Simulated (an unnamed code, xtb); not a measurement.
Final energies of C2H9ClSi2 (drawn as C[C@@H]([SiH3])[SiH2]Cl), multiplicity 1 in kcal/mol relative to the start "flat 2D drawing with 0.05 A of noise", each level at its own relaxed geometry (xtb for GFN2-xTB, else the unnamed code in def2-TZVP; the unnamed code runs restricted). A star marks a level that ends at another structure (bonds, symmetry or shape) than PBE0-D3(BJ). A few starts can't show that the lowest structure is among them.

The structure taken as zero, at PBE0-D3(BJ)/def2-TZVP:

```xyz
14

C      0.2862    -1.4210     0.5926
C      0.0041     0.0812     0.4547
Si    -1.7137     0.3873    -0.2493
Si     1.3012     0.9557    -0.5543
Cl     3.1628     0.6703     0.2907
H      0.2805    -1.9160    -0.3826
H      1.2627    -1.6040     1.0471
H     -0.4672    -1.9135     1.2131
H      0.0159     0.5592     1.4436
H     -1.8144    -0.1989    -1.6133
H     -2.0061     1.8432    -0.3318
H     -2.7298    -0.2638     0.6204
H      1.3603     0.4029    -1.9299
H      1.0577     2.4174    -0.6012
```
Charge 0, spin multiplicity 1.

| start | ends at PBE0-D3(BJ) as | GFN2-xTB | PBE0-D3(BJ) |
|---|---|---|---|
| torsions set: Si3-C2-Si4-Cl5 = 120 deg, H6-C1-C2-Si3 = 0 deg, Si4-C2-Si3-H10 = 60 deg | same bonds (C1); against the zero: nearly its mirror image (the drawn enantiomer) | -0.4* | 0.0 |
| flat 2D drawing taken as the geometry | complex of CH5ClSi2 + CH4 (closest contact H···H 2.9 Å), C.[SiH3]/C=[SiH]\Cl (C1) | 32.7* | 36.6 |
| flat 2D drawing with 0.05 A of noise | same bonds, the other enantiomer, C[C@H]([SiH3])[SiH2]Cl (C1) | 0.0 | 0.0 |

* torsions set: Si3-C2-Si4-Cl5 = 120 deg, H6-C1-C2-Si3 = 0 deg, Si4-C2-Si3-H10 = 60 deg, GFN2-xTB: same bonds (C1); against PBE0-D3(BJ): Cl–Si 2.02 against 2.06 Å; C–Si 1.90/1.91 against 1.86/1.88 Å; Cl–Si–C–Si torsions 65° against 178°.
* flat 2D drawing taken as the geometry, GFN2-xTB: complex of CH5ClSi2 + CH4 (closest contact Cl···H 3.0 Å), C.[SiH2]=C[SiH2]Cl (C1).

torsions set: Si3-C2-Si4-Cl5 = 120 deg, H6-C1-C2-Si3 = 0 deg, Si4-C2-Si3-H10 = 60 deg at PBE0-D3(BJ): On the way the run lingered on a plateau 4.55 kcal/mol above its end.
flat 2D drawing taken as the geometry at PBE0-D3(BJ): The run left the plane of its flat start without a push: numerical noise or an electronic solution of lower symmetry broke it.
flat 2D drawing taken as the geometry at PBE0-D3(BJ): Distances between the pieces and their soft modes are only loosely converged.
